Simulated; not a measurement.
All-electron atom: Tm43+ in [Ne] 3s1 3p6 3d8 4p1 (not the ground configuration).

Method: Dirac Kohn-Sham, LDA (Slater exchange, VWN5 correlation), spin-unpolarised, spherical densities, finite nucleus; open shells fill j = l - 1/2 first; Fermi nuclear charge, rms radius 5.2256 fm; computed with a radial shooting solver on a logarithmic mesh with Libxc functionals.

Energy parts (eV):
total: -330793.07
kinetic: 369033.56
electron-nucleus: -754801.11
Hartree: 60254.52
exchange-correlation: -5280.03

Orbitals (lengths in bohr, moments of r in powers of bohr; <r^-3> diverges for s and p1/2; r(max) is where P^2 peaks):
| orbital | occ. | eigenvalue (eV) | <r^-3> | r(max) | <r> | <1/r> |
|---|---|---|---|---|---|---|
| 1s1/2 | 2 | -61447.10 | - | 0.01262 | 0.02002 | 79.01 |
| 2s1/2 | 2 | -12208.26 | - | 0.07200 | 0.08405 | 19.11 |
| 2p1/2 | 2 | -11761.09 | - | 0.05391 | 0.06982 | 19.08 |
| 2p3/2 | 4 | -10774.09 | 12920 | 0.06021 | 0.07712 | 16.48 |
| 3s1/2 | 1 | -4287.790 | - | 0.1998 | 0.2135 | 7.256 |
| 3p1/2 | 2 | -4099.140 | - | 0.1870 | 0.2025 | 7.181 |
| 3p3/2 | 4 | -3872.904 | 3092 | 0.1993 | 0.2148 | 6.510 |
| 3d3/2 | 4 | -3565.126 | 534.9 | 0.1556 | 0.1871 | 6.390 |
| 3d5/2 | 4 | -3514.028 | 466.3 | 0.1590 | 0.1908 | 6.227 |
| 4s1/2 | 0 | -2132.292 | - | 0.4166 | 0.4183 | 3.621 |
| 4p1/2 | 1 | -2051.873 | - | 0.4106 | 0.4130 | 3.567 |
| 4p3/2 | 0 | -1973.072 | 1100 | 0.4292 | 0.4300 | 3.332 |
| 4d3/2 | 0 | -1847.511 | 189.3 | 0.4075 | 0.4130 | 3.238 |
| 4d5/2 | 0 | -1829.604 | 164.0 | 0.4126 | 0.4178 | 3.181 |
| 4f5/2 | 0 | -1697.711 | 44.07 | 0.3329 | 0.3782 | 3.012 |
| 4f7/2 | 0 | -1692.170 | 42.78 | 0.3349 | 0.3803 | 2.991 |
| 5p1/2 | 0 | -1235.531 | - | 0.7236 | 0.6924 | 2.147 |
| 5p3/2 | 0 | -1198.537 | 521.0 | 0.7483 | 0.7141 | 2.036 |

The highest occupied level is 4p1/2 at -2051.9 eV. The configuration is held as typed, so some empty levels lie below it. The electron density at the nucleus is 9.291e+05 e/bohr^3. The density falls to 0.001 e/bohr^3 at r = 0.93 bohr.

Run on one thread of a shared host, so times are rough (Arm Neoverse N1): 0.13 s of CPU time, 0.13 s wall, 14 iterations on 2189 mesh points.
